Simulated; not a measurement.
Values are calculated unless marked as measured or tabulated.
Exchange energies: the exact (Fock) value of the Kohn-Sham orbitals and density-functional approximations, in hartree. Species: Ga29+ [He]; Fr [Rn] 7s1; K [Ar] 4s1; Pb2+ [Hg]. Level of theory: non-relativistic Kohn-Sham, LDA (Slater exchange, Perdew-Wang correlation), spin-polarised, spherical densities, point nucleus (a radial shooting solver on a logarithmic mesh with Libxc functionals). Every spin shell is full or empty, so the densities are truly spherical. Functionals are evaluated on that one density, not self-consistently.

functional,Ga29+,Fr,K,Pb2+
exact,-19.1185,-394.238,-32.5944,-358.542
LDA,-16.403,-379.66,-30.162,-345.08
B88,-18.960,-394.34,-32.597,-358.78
revPBE,-19.007,-393.07,-32.543,-357.63
RPBE,-19.049,-393.19,-32.585,-357.75
PW91,-18.785,-394.27,-32.568,-358.71
AM05,-17.016,-380.37,-30.440,-345.77
SOGGA,-17.872,-387.22,-31.507,-352.15
B86b,-18.909,-394.07,-32.624,-358.55
APBE,-19.022,-395.00,-32.782,-359.42
revTPSS,-19.122,-390.56,-32.422,-355.33
SCAN,-19.123,-394.28,-32.691,-358.73
MS2,-19.125,-391.46,-32.601,-356.15
Tao-Mo,-19.125,-390.82,-32.525,-355.56
MVS,-19.124,-394.35,-32.534,-358.80

Run times: 4 timed runs behind this took 0.09 to 0.44 s of wall time each, on one thread of Arm Neoverse N1. The hosts were shared with other jobs.
